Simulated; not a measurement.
One change: `C[O][In]([SH])[O]C` becomes `C[O][In]([F])[SH]`.

PBE0-D4/def2-TZVP geometries, multiplicity 1. Each molecule was computed in one conformer, which needn't be the lowest.

Elements past krypton have def2 core potentials.

```
                                          property  `C[O][In]([SH])[O]C`
                 LUMO energy (PBE/def2-TZVPP) / eV                 -2.64
size of the dipole moment (ωB97M-V/def2-TZVPP) / D                  1.57
  size of the dipole moment (B3LYP/def2-TZVPP) / D                  1.56
                 HOMO energy (PBE/def2-TZVPP) / eV                 -6.07
    size of the dipole moment (PBE/def2-TZVPP) / D                  1.48
           HOMO–LUMO gap (ωB97M-V/def2-TZVPP) / eV                 10.06
```

Task: What does the change do to each property? (An estimate is asked.)

Result: Computed: 
| property | `C[O][In]([F])[SH]` | shift |
| --- | --- | --- |
| LUMO energy (PBE/def2-TZVPP) / eV | -3.03 | -0.39 |
| size of the dipole moment (ωB97M-V/def2-TZVPP) / D | 1.81 | 0.24 |
| size of the dipole moment (B3LYP/def2-TZVPP) / D | 1.88 | 0.32 |
| HOMO energy (PBE/def2-TZVPP) / eV | -6.39 | -0.32 |
| size of the dipole moment (PBE/def2-TZVPP) / D | 1.84 | 0.36 |
| HOMO–LUMO gap (ωB97M-V/def2-TZVPP) / eV | 9.96 | -0.10 |

With PBE0 the HOMO falls by 0.28 eV and the LUMO falls by 0.38 eV, so the gap narrows by about 0.10 eV. PBE moves the HOMO by -0.32 eV and ωB97M-V by -0.25 eV. Dipoles are sizes alone; their direction can turn.

B3LYP here is the variant with VWN-RPA as its local correlation; programs differ in this.

Positive LUMOs are unbound, so they and the gaps depend on the basis.

Wall times of runs on species here (9 to 13 atoms): PBE0-D4/def2-TZVPP single point (2 runs), 2.5 to 2.6 s each on 2 to 4 threads, plus one NVIDIA H100 GPU for one of the runs; PBE0-D4/def2-TZVP vibrational analysis (2 runs), 2 to 2.4 min each on 2 to 4 threads, plus one NVIDIA H100 GPU for one of the runs. They ran on AMD EPYC 7R13 or Intel Xeon at 2.8 GHz. The hosts and some GPUs were shared with other jobs. The program was a development build.
